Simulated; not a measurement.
Species: K4+. Configuration: [He] 2s2 2p4 3s2 3p3 3d2 (not the ground configuration). Calculated with a radial shooting solver on a logarithmic mesh with Libxc functionals: scalar-relativistic Kohn-Sham, XLYP, spin-polarised, spherical densities, point nucleus; open shells are filled with parallel spins first.

Unscreened Slater integrals over Kohn-Sham orbitals (cm^-1). They are taken over the spin-up orbitals.

| integral | value |
|---|---|
| F0(3d,3d) | 172150 |
| F2(3d,3d) | 84529 |
| F4(3d,3d) | 53661 |
| F0(3d,3p) | 173910 |
| F2(3d,3p) | 85470 |
| G1(3d,3p) | 103740 |
| G3(3d,3p) | 64829 |
| F0(3d,3s) | 176610 |
| G2(3d,3s) | 80462 |
| F0(3d,2p) | 229660 |
| F2(3d,2p) | 49053 |
| G1(3d,2p) | 37654 |
| G3(3d,2p) | 21402 |
| F0(3p,3p) | 177200 |
| F2(3p,3p) | 89948 |
| F0(3p,3s) | 179800 |
| G1(3p,3s) | 119990 |
| F0(3p,2p) | 238500 |
| F2(3p,2p) | 49572 |
| G0(3p,2p) | 19577 |
| G2(3p,2p) | 20554 |
| F0(3s,3s) | 182660 |
| F0(3s,2p) | 241510 |
| G1(3s,2p) | 20746 |
| F0(2p,2p) | 607470 |
| F2(2p,2p) | 286070 |

Derived for the open shells (J is the average intra-shell exchange parameter used in DFT+U). 2p: J = F2/5 = 57210 cm^-1; in LS coupling 1D lies 6 F2/25 = 68660 cm^-1 above 3P. 3p: J = F2/5 = 17990 cm^-1. 3d: Racah B = F2/49 - 5 F4/441 = 1117 cm^-1, C = 35 F4/441 = 4259 cm^-1, C/B = 3.81, F4/F2 = 0.635, J = (F2 + F4)/14 = 9871 cm^-1.

Time and hardware: the calculation behind this took 0.19 s of wall time on one thread (processor not recorded).
